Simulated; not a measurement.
Species: the lawrencium ion Lr85+. Configuration: [Ar].

Calculated with a radial shooting solver on a logarithmic mesh with Libxc functionals: Dirac Kohn-Sham, exchange-only PBE, spin-unpolarised, spherical densities, finite nucleus; Fermi nuclear charge, rms radius 5.95 fm (estimated from 0.836 A^(1/3) + 0.57 fm).

Energy parts (hartree):
total: -28080.9066
kinetic: 39474.7551
electron-nucleus: -69624.6164
Hartree: 2359.2103
exchange: -290.2556

Orbitals (lengths in bohr, moments of r in powers of bohr; <r^-3> diverges for s and p1/2):
orbital  occ.  eigenvalue (hartree)      <r>  <r^-3>       <r^4>  <1/r>
1s1/2       2             -5930.952  0.01143       -   1.046e-07  152.6
2s1/2       2             -1391.162  0.04672       -  0.00001285  40.02
2p1/2       2             -1361.040  0.03707       -   6.994e-06  40.10
2p3/2       4             -1106.435  0.04864   54750  0.00001619  26.24
3s1/2       2             -544.8207   0.1172       -   0.0003779  15.20
3p1/2       2             -533.2206   0.1085       -   0.0003032  15.15
3p3/2       4             -464.6560   0.1263   16540   0.0005267  11.33
3d3/2       0             -450.0725   0.1070    3048   0.0002970  11.17
3d5/2       0             -436.3228   0.1121    2181   0.0003449  10.51
4s1/2       0             -284.3193   0.2240       -    0.004489  7.651

The highest occupied level is 3p3/2 at -12643.9 eV. For comparison, the ionisation energy in NIST's Atomic Spectra Database is 12710 eV (theoretical). In exact Kohn-Sham theory the highest level is minus the ionisation energy, but local and semilocal functionals leave it too shallow, through self-interaction and a potential that decays too fast; potentials with the right tail come closer.

Cost: the run behind this took 0.05 s on one thread (processor not recorded).
